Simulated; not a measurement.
FGa, charge +1, doublet, at a GFN2-xTB geometry (such geometries of metal compounds can be far from the true shape) (a state made from the parent by changing its charge; the spin is typed, not shown lowest), with bond 2-1 at 1.25 times its length.

Input for the program:
Input:
```yaml
crystal:
  periodic: [false, false, false]
  atoms:
    - {symbol: Ga, position_ang: [-0.00000000, -0.00000000, -0.41893312]}
    - {symbol: F, position_ang: [0.00000000, 0.00000000, 1.90847309]}
basis:
  gaussian:
    orbitals: pcseg-1.json
hamiltonian:
  xc: hf
total_charge: 1
magnetization: {spin_polarized: true, initial_magnetization: 1}
```
The basis file holds pcseg-1 in the JSON format of the Basis Set Exchange.

Task: Estimate the number of basis functions that HF/pcseg-1 run with an electronic-structure code returns for this input.

Result: 41

Task: Estimate the <S^2> that HF/pcseg-1 returns for this input.

Result: 0.754

Task: What is the computed total energy (HF/pcseg-1)?

Result: -2022.090767 Ha
